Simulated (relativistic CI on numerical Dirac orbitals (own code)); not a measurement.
**Lv XCII: q coefficients and field-shift factors**

Computed by Dirac-Coulomb-Breit CI, orbitals from a KLI potential per configuration, derivatives by finite differences, unscaled Slater integrals, QED left out (own radial code, finite nucleus).

Configurations in the expansion (outside the closed core [Ne]): 3s²3p⁶3d⁷, 3s²3p⁵3d⁸, 3s²3p⁴3d⁹, 3s3p⁶3d⁸, 3p⁶3d⁹, 3s²3p⁶3d⁶4s, 3s3p⁵3d⁹, 3s²3p⁶3d⁶4p. Levels of other configurations are missing.

With x = (α/α₀)² − 1 an excitation energy changes as ω = ω₀ + qx; K = 2q/ω₀ is the relative enhancement. Terms are leading LS components, so labels can repeat. The field-shift factor is F = δν/δ⟨r²⟩ for the transition from the lowest level.

Lowest level 3s²3p⁶3d⁷ ⁴F9/2.

```tsv
Level	ω₀ (cm⁻¹)	q (cm⁻¹)	F (GHz/fm²)
3s²3p⁶3d⁷ ²P3/2	210569	46060	8.64
3s²3p⁶3d⁷ ²D5/2	334615	58450	31.9
3s²3p⁶3d⁷ ⁴F7/2	4574834	4.862e+06	1770
3s²3p⁶3d⁷ ⁴F9/2	4638328	4.825e+06	1770
3s²3p⁶3d⁷ ⁴P3/2	4736541	4.893e+06	1790
3s²3p⁶3d⁷ ²H11/2	4742373	4.797e+06	1780
3s²3p⁶3d⁷ ⁴P5/2	4770217	4.885e+06	1780
3s²3p⁶3d⁷ ²P1/2	4775067	4.882e+06	1770
3s²3p⁶3d⁷ ²F7/2	4889047	4.852e+06	1790
3s²3p⁶3d⁷ ²F5/2	4943176	4.871e+06	1790
3s²3p⁶3d⁷ ²D3/2	5238478	4.908e+06	1820
3s²3p⁶3d⁷ ⁴F5/2	9240291	9.73e+06	3550
3s²3p⁶3d⁷ ⁴P3/2	9317233	9.746e+06	3550
```

At this charge energies of transitions that change n are usually good to better than 1 %, and those within a shell (Δn = 0) to a few per cent.

(1) Which transition from the lowest level has the largest |K|?

Results:

(1) 3s²3p⁶3d⁷ ⁴F7/2 at 4574834 cm⁻¹, K = 2.13.
